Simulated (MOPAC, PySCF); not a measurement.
[W(NH2)5(CH3)], neutral singlet in the gas phase. 

Z-matrix (Å, degrees):
```
W
N 1 1.9790
H 2 1.0161 1 127.65
H 2 1.0175 3 111.96 1 -176.00
N 1 1.9984 2 90.29 3 82.46
H 5 1.0168 1 126.35 2 -172.38
H 5 1.0177 6 110.66 1 165.04
N 1 2.0032 2 113.26 3 -112.32
H 8 1.0165 1 121.35 2 84.00
H 8 1.0174 9 110.17 1 -160.39
N 1 2.0085 2 96.46 3 167.98
H 11 1.0168 1 123.19 2 -85.07
H 11 1.0184 12 110.28 5 -177.95
N 1 2.0228 2 79.40 3 -30.98
H 14 1.0179 1 123.23 2 -31.01
H 14 1.0180 15 109.69 3 -155.19
C 1 2.2039 2 146.92 3 15.59
H 17 1.0997 1 112.66 2 21.27
H 17 1.1006 18 109.57 6 -177.28
H 17 1.1067 18 108.69 19 117.03
```
Charge 0, spin multiplicity 1.

All levels are single points at this geometry (r2SCAN-D4/def2-SVP); Pople sets use spherical d functions. Orbital energies aren't observables, and empty levels follow the basis.

```tsv
level	HOMO (eV)	LUMO (eV)	gap (eV)	dipole (D)	vertical IE, Delta-SCF (eV)
B3LYP-D3(BJ)/def2-TZVP in PySCF	-6.08	-1.61	4.47	1.75	–
TPSSh-D3(BJ)/def2-TZVP in PySCF	-5.58	-1.78	3.81	1.81	–
B3LYP/6-311+G** (LANL2DZ on W) in PySCF	-6.16	-1.95	4.21	1.66	–
B3LYP/6-31G* (LANL2DZ on W) in PySCF	-5.64	-1.34	4.31	1.79	7.53
BP86/6-31G* (LANL2DZ on W) in PySCF	-4.68	-1.90	2.77	1.87	–
M06-2X/6-31G* (LANL2DZ on W) in PySCF	-7.19	-0.29	6.90	1.66	–
PBE/6-31G* (LANL2DZ on W) in PySCF	-4.58	-1.81	2.77	1.85	–
SVWN5/6-31G* (LANL2DZ on W) in PySCF	-4.70	-1.91	2.79	1.87	–
PM7 in MOPAC	-8.90	1.29	10.19	2.51	–
```
